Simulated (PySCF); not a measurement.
Structure with atom numbers: `[CH3:1][CH2:2][SiH:3]1[O:4][CH2:5][CH2:6][CH2:7][O:8]1`. Each H is labelled by its parent atom. Ha(C5), Ha(C6), Ha(C7) are cis to C2 on the ring; Hb(C5), Hb(C6), Hb(C7) are trans to C2 on the ring.

[PySCF 2.14.0 with density-fitted response routines: PBE0-D3(BJ)/def2-SVP structure; NMR shieldings at PBE0/pcSseg-1/GIAO; gas phase; non-relativistic Hamiltonian; single conformer; one averaged value for each set of equivalent atoms]

Referencing at the same level of theory: 13C, 1H, 29Si against TMS; H2O for 17O.

```csv
atoms,nucleus,count,Hirshfeld charge,δ (ppm)
Ha(C6),1H,1,0.04,?
H(C2),1H,2,0.04,0.41
Si3,29Si,1,0.46,?
H(C1),1H,3,0.04,1.05
C2,13C,1,-0.16,9.0
C1,13C,1,-0.11,6.3
Hb(C5)/Hb(C7),1H,2,0.03,4.04
H(Si3),1H,1,-0.09,?
Hb(C6),1H,1,0.05,1.05
Ha(C5)/Ha(C7),1H,2,0.04,4.11
C5/C7,13C,2,0.01,66.3
C6,13C,1,-0.08,34.7
O4/O8,17O,2,-0.24,?
```

**Question.** Estimate the values marked ?.

**Answer.** 
- H(Si3): 4.97 ppm, hydrogen on a silicon bonded to C, 2 O, in a 6-membered ring
- Ha(C6): 2.22 ppm, hydrogen on an sp3 CH2 in a ring
- Si3: -9.6 ppm, silicon bonded to C, 2 O, H, in a 6-membered ring
- O4/O8: 50.7 ppm, oxygen bonded to C, Si, in a 6-membered ring

Shifts are as computed. Against solution values, carbons near 30 ppm lie about +2 ppm off and those near 130 ppm about +5 ppm. Of 1211 compounds with measured shifts, 218 miss one by over three times the rms of a fit or turn the order of signals round; such compounds aren't used in these exercises. Experimental scales use liquid or dissolved standards, which lie at an offset from isolated H2O (liquid H2O: subtract about 36 ppm).

The PBE0/pcSseg-1 NMR shielding run behind this (20 atoms in its input) took 45 s on one thread of AMD EPYC 7R43, with a peak memory of 0.94 GiB. The host was shared with other jobs, which can slow a run.
